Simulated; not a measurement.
`CO[SiH2][SiH2]F` → `CO[SiH3]` + `F[SiH]` at 700 K and 1 bar (silylene formation by 1,1-elimination).

Program: an electronic-structure code. Geometries: PBE0-D4/def2-TZVP. ΔE: electronic, gas phase. CBS: MP2 limit from def2 TZ/QZ plus the TZ coupled-cluster correction, frozen cores. This one scheme is used for every species. One conformer a species, not always the lowest.

```csv
species,CCSD(T)/CBS energy (Eh),H − E (kJ/mol),S (J/(mol·K))
`CO[SiH2][SiH2]F`,-795.46506,298.9,519.1
`CO[SiH3]`,-405.93001,235.0,385.6
`F[SiH]`,-389.46371,50.0,276.0
```

H − E and S are ideal-gas, rigid-rotor, harmonic terms from PBE0-D4/def2-TZVP, for one conformer and one mirror image of each species. 1 Eh = 2625.50 kJ/mol, R = 8.31446 J/(mol·K).

Problem. By hand: ΔE, ΔH, ΔS and ΔG.

Solution. ΔE = (-405.93001) + (-389.46371) − (-795.46506) = 0.07134 Eh = 187.3 kJ/mol. Δ(H − E) = 235.0 + 50.0 − 298.9 = -13.9, so ΔH = 173.4 kJ/mol. ΔS = 385.6 + 276.0 − 519.1 = 142.5 J/(mol·K). ΔG = 173.4 − 700 × (142.5)/1000 = 73.7 kJ/mol.

Problem. By hand: the equilibrium constant, and the temperature at which ΔG would vanish if ΔH and ΔS stayed fixed.

Solution. log₁₀ K = −ΔG/(RT ln 10) = -5.5. ΔG = 0 at ΔH/ΔS = 1217 K.

The number of gas molecules changes by +1, which sets the sign of ΔS. A doubt of 5 kJ/mol in ΔE shifts log₁₀ K by 0.4 here. Other conformers and mirror images would add mixing entropy, several J/(mol·K) or more a flexible species. Modes under 60 cm⁻¹, often nearly free rotors, make the harmonic entropy too high. These are equilibria of isolated gas molecules and say nothing of rates. Largest T1 diagnostic: 0.015 (customary marks: 0.02 for closed shells, 0.045 for open ones).

Wall times of runs on species here (3 to 12 atoms): PBE0-D4/def2-TZVP relaxation (3 runs), 3 to 36 s each; PBE0-D4/def2-TZVP vibrational analysis (3 runs), 3.7 s to 2.1 min each. They ran on 2 to 4 threads of Intel Xeon 6975P-C (where recorded). Some hosts were shared, so the times are rough. The program was a development build.
